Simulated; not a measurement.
Task: Charge is removed step by step from the 2p down level of the cobalt ion Co+, starting from [He] 2s2 2p(up 3, down 3) 3s2 3p6 3d8. Method: scalar-relativistic Kohn-Sham, PBE, spin-polarised, spherical densities, finite nucleus; open shells are filled with parallel spins first; Fermi nuclear charge, rms radius 3.7875 fm; computed with a radial shooting solver on a logarithmic mesh with Libxc functionals. At the starting occupation the eigenvalue is -771.99 eV. Estimate the energy to remove one whole electron from this level, the eigenvalue at the end, and how far E(n) bends from a straight line.

Result: Delta-SCF 797.94 eV; final eigenvalue -825.30 eV; the deviation from the straight line is -6.667 eV at 0.5 electron removed, the largest on the grid computed. Slater's transition state (half an electron removed) gives 798.06 eV. Integrating minus the eigenvalue over the occupation (Janak's theorem) gives 798.25 eV. In this scalar-relativistic scheme the density is built from large components alone, so the theorem holds only approximately. The mean slope of the eigenvalue, de/dn, is 53.3 eV per electron.

Timing: 5 timed runs behind this needed 0.14 to 0.15 s of wall time each (median 0.15 s), on one thread of Arm Neoverse V2. The hosts were shared with other jobs, which can slow a run.
